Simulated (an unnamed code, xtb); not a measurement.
Isomers of C4H7FOS in order of energy

6 gas-phase structures of C4H7FOS, from a drawn sample of its isomers (lower ones may exist). Each was relaxed with GFN2-xTB; where two conformers were screened, the lower at r2SCAN-D4/def2-SVP is listed:

A. `CO[C@@H]1S[C@@H]1CF`, a singlet
B. `F[C@@H]1C[C@H](S)CO1`, a singlet
C. `O=[S@@]1CC[C@H](F)C1`, a singlet
D. `CS[C@H](F)C(C)=O`, a singlet
E. `CO[C@@H]1SC[C@@H]1F`, a singlet
F. `CC(=O)CSCF`, a singlet

Q: Which do you expect lowest at r2SCAN-D4/def2-SVP, and how would the others follow?

A: Calculated order at r2SCAN-D4/def2-SVP: B (0.0), F (24.9), D (25.0), E (103.6), A (106.0), C (131.1) kJ/mol. Less than 1 kcal/mol parts F and D; E and A, so the order within those pairs means little.

Energies above the lowest of each column, in kJ/mol; the last columns are at PBE-D3(BJ)/def2-SVP geometries and were run for some of them only (a dash: not run or not comparable):

| structure | GFN2-xTB | HF/STO-3G | r2SCAN-D4/def2-SVP | PBE-D3(BJ)/def2-SVP | CCSD(T)/def2-SVP + ΔMP2/def2-TZVPP |
| --- | --- | --- | --- | --- | --- |
| B | 0.0 | 0.0 | 0.0 | 0.0 | 0.0 |
| F | 82.1 | 109.5 | 24.9 | 21.6 | 16.4 |
| D | 89.5 | 114.2 | 25.0 | 23.0 | 23.3 |
| E | 85.5 | 87.3 | 103.6 | – | – |
| A | 91.8 | 159.1 | 106.0 | – | – |
| C | 54.3 | 447.1 | 131.1 | – | – |

Every level run on B puts it lowest or level with the lowest. Some further structures that were screened fall inside this span and aren't listed. Flexible structures stand in one conformer each, not always the lowest. Frequencies (GFN2-xTB) were run for B, D, F alone. ΔMP2 is the change of the MP2 energy from the smaller to the larger basis.

Over these structures GFN2-xTB departs from r2SCAN-D4/def2-SVP by 39.2 kJ/mol on average once a common shift is removed. The r2SCAN-D4/def2-SVP energy: about 2 s on a shared host (unnamed code).

Hardware for the timed runs behind this: 4 threads of Arm Neoverse V1. The machines were shared, and the unnamed code was a development build.
